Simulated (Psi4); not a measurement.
The aim was a calculation of Al2Br6, singlet, geometry from GFN2-xTB (such geometries of metal compounds can be far from the true shape) with HF/STO-3G in Psi4.

The Psi4 input:
```
memory 2 GB

molecule mol {
0 1
Al    1.766349   -0.015742   -0.034429
Al   -1.731907   -0.003355   -0.002372
Br    0.023208    1.743163   -0.035876
Br    2.719119    0.002993    1.990394
Br    2.664124   -0.041040   -2.084182
Br    0.011126   -1.761871    0.013627
Br   -2.647337    0.035334    2.039213
Br   -2.667156   -0.035588   -2.035338
units bohr
}

set {
  basis sto-3g
  reference rhf
}

energy('scf')
print_variables()
```

The log (banner, timings and long lists left out):

```
   => Loading Basis Set <=

    Name: STO-3G
    Role: ORBITAL
    Keyword: BASIS

         ---------------------------------------------------------
                                   SCF
               by Justin Turney, Rob Parrish, Andy Simmonett
                          and Daniel G. A. Smith
                              RHF Reference
         ---------------------------------------------------------

  ==> Geometry <==

    Molecular point group: c1
    Full point group: C1

    Geometry (in Bohr), charge = 0, multiplicity = 1:

       Center              X                  Y                   Z               Mass
    ------------   -----------------  -----------------  -----------------  -----------------
         AL           1.749164207036    -0.006235691670    -0.015765325717    26.981538530000
         AL          -1.749091792964     0.006151308330     0.016291674283    26.981538530000
         BR           0.006023207036     1.752669308330    -0.017212325717    78.918337600000
         BR           2.701934207036     0.012499308330     2.009057674283    78.918337600000
         BR           2.646939207036    -0.031533691670    -2.065518325717    78.918337600000
         BR          -0.006058792964    -1.752364691670     0.032290674283    78.918337600000
         BR          -2.664521792964     0.044840308330     2.057876674283    78.918337600000
         BR          -2.684340792964    -0.026081691670    -2.016674325717    78.918337600000

  Running in c1 symmetry.

  Rotational constants: A =      0.03353  B =      0.02070  C =      0.01612 [cm^-1]
  Rotational constants: A =   1005.16077  B =    620.58663  C =    483.34842 [MHz]
  Nuclear repulsion = 6327.835859731880191

  Charge       = 0
  Multiplicity = 1
  Electrons    = 236
  Nalpha       = 118
  Nbeta        = 118

  ==> Algorithm <==

  SCF Algorithm Type is DF.
  DIIS enabled.
  MOM disabled.
  Fractional occupation disabled.
  Guess Type is SAD.
  Energy threshold   = 1.00e-06
  Density threshold  = 1.00e-06
  Integral threshold = 1.00e-12

  ==> Primary Basis <==

  Basis Set: STO-3G
    Blend: STO-3G
    Number of shells: 58
    Number of basis functions: 126
    Number of Cartesian functions: 132
    Spherical Harmonics?: true
    Max angular momentum: 2

   => Loading Basis Set <=

    Name: (STO-3G AUX)
    Role: JKFIT
    Keyword: DF_BASIS_SCF

  ==> Integral Setup <==

  SCF_SUBTYPE=INCORE selected. In-core MEM_DF algorithm will be used.
  Using in-core AOs.

[...]
     A        126     126
   -------------------------
    Total     126     126
   -------------------------

  ==> Iterations <==

                           Total Energy        Delta E     RMS |[F,P]|

   @DF-RHF iter SAD: -15768.77897390399994   -1.57688e+04   0.00000e+00
   @DF-RHF iter   1: -15731.13424992349246    3.76447e+01   7.14671e-03 ADIIS/DIIS
   @DF-RHF iter   2: -15731.52601563638200   -3.91766e-01   6.22408e-04 ADIIS/DIIS
   @DF-RHF iter   3: -15731.52880826496039   -2.79263e-03   6.44925e-05 DIIS
   @DF-RHF iter   4: -15731.52888407645878   -7.58115e-05   1.44027e-05 DIIS
   @DF-RHF iter   5: -15731.52888963876285   -5.56230e-06   1.75331e-06 DIIS
   @DF-RHF iter   6: -15731.52888972484834   -8.60855e-08   1.56494e-07 DIIS
  Energy and wave function converged.

  ==> Post-Iterations <==

    Orbital Energies [Eh]
    ---------------------

    Doubly Occupied:

[...]
     118A     -0.187718

    Virtual:

[...]
    Final Occupation by Irrep:
              A
    DOCC [   118 ]
    NA   [   118 ]
    NB   [   118 ]

  @DF-RHF Final Energy: -15731.52888972484834

   => Energetics <=

    Nuclear Repulsion Energy =           6327.8358597318801912
    One-Electron Energy =              -34557.7065444990003016
    Two-Electron Energy =               12498.3417950422717695
    Total Energy =                     -15731.5288897248483408

Computation Completed

Properties will be evaluated at   0.000000,   0.000000,   0.000000 [a0]

Properties computed using the SCF density matrix

 Multipole Moments:

 ------------------------------------------------------------------------------------
     Multipole            Electronic (a.u.)      Nuclear  (a.u.)        Total (a.u.)
 ------------------------------------------------------------------------------------

 L = 1.  Multiply by 2.5417464519 to convert [e a0] to [Debye]
 Dipole X            :          0.0001445            0.0000749            0.0002194
 Dipole Y            :          0.0000205           -0.0000872           -0.0000667
 Dipole Z            :          0.0050607            0.0005441            0.0056048
 Magnitude           :                                                    0.0056095

 ------------------------------------------------------------------------------------

  Variable Map:
  ----------------------------------------------------------------------------
[...]
  Array Variable Map:
  ----------------------------------------------------------------------------
[...]
[...]
```

Find the mistake and give the fix.

Units bohr was typed over coordinates in ångström. The run ends without an error, but with the wrong result: -15731.52889 Eh against -15746.57208 Eh for the correct input (15.04 Eh). Signs: nuclear repulsion 6327.84 Eh in place of 3348.55 Eh. Mend: drop the line.
```diff
-units bohr
 }
```
